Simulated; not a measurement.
A set of 12 reactions (substitution), with CCSD(T)/CBS values in kJ/mol:

```csv
reaction,ΔE
`CC[O][Hf]([Cl])([N](C)C)[N](C)C` + `CSS` → `CCSSC` + `C[N](C)[Hf]([OH])([Cl])[N](C)C`,-41.6
`C[Si]1(F)CS1` + `[SiH3]OBS` → `CSBO[SiH3]` + `F[SiH]1CS1`,62.1
`CCBNC` + `[NH2][Mg][SH]` → `C[S][Mg][NH2]` + `CBNC`,25.2
`[SiH3]OC[TeH]` + HI → `[SiH3]OCI` + H₂Te,2.1
`C[C](=N)[GeH3]` + NH₃ → `N=[C](N)[GeH3]` + CH₄,-11.8
`C=C(S)OC` + NH₃ → `C=C(N)S` + CH₃OH,3.6
`CC(N)O` + CH₃NH₂ → `CNC(N)O` + CH₄,-10.5
`B[CH](C)[ZnH]` + H–F → `BC(C)F` + `[ZnH2]`,122.2
`CSc1ccccc1` + `N#CCCO` → `COCCC#N` + `Sc1ccccc1`,44.3
`FC[SiH2]CS` + `[SiH3][SiH2]S` → `[SiH3][SiH2]SCS` + `FC[SiH3]`,47.0
`N=[C]([SiH3])[GeH3]` + HCl → `N=[C](Cl)[GeH3]` + SiH₄,21.6
`C=[C]([GeH3])C=O` + `OC(F)[SiH3]` → `O=COC(F)[SiH3]` + `C=[CH][GeH3]`,-9.9
```

Computed with an electronic-structure code on PBE0-D4/def2-TZVP structures; ΔE is electronic, products minus reactants. CBS: MP2 limit from def2 TZ/QZ plus the TZ coupled-cluster correction, frozen cores. This one scheme is used for every species. Functionals use def2-TZVPP. B3LYP here is the variant with VWN-RPA as its local correlation; programs differ in this. Elements past krypton have def2 core potentials. For Ge, Hf, I, Mg, Te outer-core shells are correlated without core-valence functions, which leaves a few kJ/mol of doubt a bond. Scalar relativity is left out up to krypton. Each species was taken in one conformer, which may not be the lowest.

(1) Give the mean, mean absolute and largest difference (level minus CCSD(T)/CBS, kJ/mol) for: r2SCAN-D4, PBE0-D4, B3LYP-D4, ωB97X-V, PBE0, B3LYP, HF/def2-TZVPP, SCS-MP2/def2-TZVPP, CCSD/def2-TZVPP, CCSD(T)/def2-TZVPP, MP2/def2-QZVPP, SCS-MP2/def2-QZVPP, HF/CBS(def2), CCSD/CBS(def2). (Estimate.)

The largest T1 diagnostic in the set is 0.016, for `[ZnH2]` (customary mark 0.02).

CCSD(T)/CBS is a level of theory with its own doubt, and the functionals carry their triple-zeta basis error, so these figures describe this set and don't rank the functionals.

Answers

(1) Computed: 
```tsv
level	mean	mean absolute	largest
r2SCAN-D4	-4.6	5.4	-16.0
PBE0-D4	-3.4	3.7	-12.7
B3LYP-D4	-5.0	6.1	-23.7
ωB97X-V	-5.0	6.2	-30.0
PBE0	-4.0	4.7	-13.5
B3LYP	-6.0	8.1	-31.1
HF/def2-TZVPP	-7.2	11.9	-62.3
SCS-MP2/def2-TZVPP	-1.5	2.3	-5.9
CCSD/def2-TZVPP	-0.3	4.0	-12.9
CCSD(T)/def2-TZVPP	-0.1	2.9	8.2
MP2/def2-QZVPP	0.5	3.3	15.2
SCS-MP2/def2-QZVPP	-1.3	1.4	-4.5
HF/CBS(def2)	-6.9	11.7	-61.0
CCSD/CBS(def2)	-0.2	1.9	-8.5
```

Wall-clock times of runs on species here (2 to 28 atoms): PBE0-D4/def2-TZVPP single point (46 runs), 0.15 to 9 s each on 2 to 11 threads, plus one NVIDIA H100 GPU for 4 of the runs; r2SCAN-D4/def2-TZVPP single point (46 runs), 0.5 to 12 s each on 2 to 11 threads, plus one NVIDIA H100 GPU for 4 of the runs; MP2/def2-QZVPP single point (36 runs), 4.2 to 32 s each on 2 to 11 threads, plus one NVIDIA H100 GPU for 4 of the runs; PBE0-D4/def2-TZVP vibrational analysis (29 runs), 1.2 s to 3.2 min each on 2 to 4 threads, plus one NVIDIA H100 GPU for one of the runs. They ran on various AMD EPYC, Arm Neoverse and Intel Xeon processors (where recorded). Some hosts and some GPUs were shared with other jobs. The program was a development build.
